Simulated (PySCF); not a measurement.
This PySCF input asks for the NMR shieldings of `InChI=1S/C3H12OSi2/c4-1-2-6-3-5/h4H,1-3,6H2,5H3`; the geometry comes from GFN2-xTB.

```python
import basis_set_exchange as bse
import numpy as np
from pyscf import gto, dft
from pyscf.prop import nmr

atoms = """
O    -2.530230    0.536976   -1.229448
C    -1.802680    0.882111   -0.076080
C    -1.369210   -0.330750    0.747835
Si   -0.033412   -1.408388   -0.083404
C     1.706882   -0.766336    0.327132
Si    2.104743    1.039601   -0.117720
H    -1.987633   -0.043716   -1.773610
H    -0.923197    1.487228   -0.344975
H    -2.483711    1.510950    0.505546
H    -1.004558    0.027627    1.711248
H    -2.257975   -0.929570    0.952092
H    -0.204312   -1.419325   -1.548277
H    -0.187729   -2.790507    0.392051
H     2.423636   -1.411894   -0.180771
H     1.888641   -0.904530    1.393785
H     3.542931    1.271423    0.044381
H     1.730589    1.309959   -1.508149
H     1.378466    1.945459    0.776706
"""
names = dict.fromkeys(["O", "C", "Si", "H"], "pcSseg-1")
basis = {el: gto.basis.parse(bse.get_basis(n, elements=[el], fmt="nwchem")) for el, n in names.items()}
mol = gto.M(atom=atoms, basis=basis, charge=0, verbose=0)
mf = dft.RKS(mol, xc="PBE0")
mf.grids.level = 2
mf.grids.alignment = dft.numint.BLKSIZE   # the property module wants whole blocks of grid points
mf.conv_tol = 1e-9
mf.kernel()

calc = nmr.RKS(mf)   # GIAO
C = mf.mo_coeff
Co = C[:, mf.mo_occ > 0]
resp = mf.gen_response(singlet=True, hermi=2)
def vind(x):   # induced exchange potential for any number of trial vectors
    d = np.einsum("pi,xij,qj->xpq", C, 2 * x.reshape(-1, C.shape[1], Co.shape[1]), Co, optimize=True)
    return np.einsum("xpq,pi,qj->xij", resp(d - d.transpose(0, 2, 1)), C, Co, optimize=True).ravel()
mo1, _ = nmr.rhf.solve_mo1(calc, with_cphf=vind)
sigma = calc.kernel(mo1)
for i, s in enumerate(sigma):   # ppm
    print("%2d %-2s %9.2f" % (i, mol.atom_pure_symbol(i), np.trace(s) / 3))
```

**Question.** Give the expected output.

**Answer.** 
```
 0 O     292.84
 1 C     123.19
 2 C     167.51
 3 Si    398.38
 4 C     199.14
 5 Si    422.76
 6 H      30.92
 7 H      27.77
 8 H      27.57
 9 H      30.82
10 H      30.42
11 H      27.57
12 H      27.32
13 H      31.87
14 H      31.89
15 H      27.55
16 H      27.75
17 H      27.77
```

These numbers come from an equivalent density-fitted implementation of the same equations, which agrees with the script to about 0.01 ppm for H and up to a few tenths of a ppm for heavy atoms, so last digits may differ.

**Question.** Turn these shieldings into chemical shifts. Referencing at the same level of theory: ¹⁷O (σ = 336.08 ppm) vs H2O; TMS for ¹³C (σ = 186.93 ppm), ²⁹Si (σ = 349.16 ppm), ¹H (σ = 31.72 ppm).

**Answer.** Averaging equivalent atoms: O 0: 43.2; C 1: 63.7; C 2: 19.4; C 4: -12.2; Si 3: -49.2; Si 5: -73.6; H 11/12: 4.27; H 7/8: 4.05; H 15/16/17: 4.02; H 9/10: 1.09; H 6: 0.79; H 13/14: -0.16 ppm. Experimental scales use liquid or dissolved standards, which lie at an offset from isolated H2O (liquid H2O: subtract about 36 ppm).

Size and cost of the density-fitted run: 176 basis functions, 43 s wall time on 1 thread of an Arm Neoverse N1, shared host; peak memory 0.81 GiB.
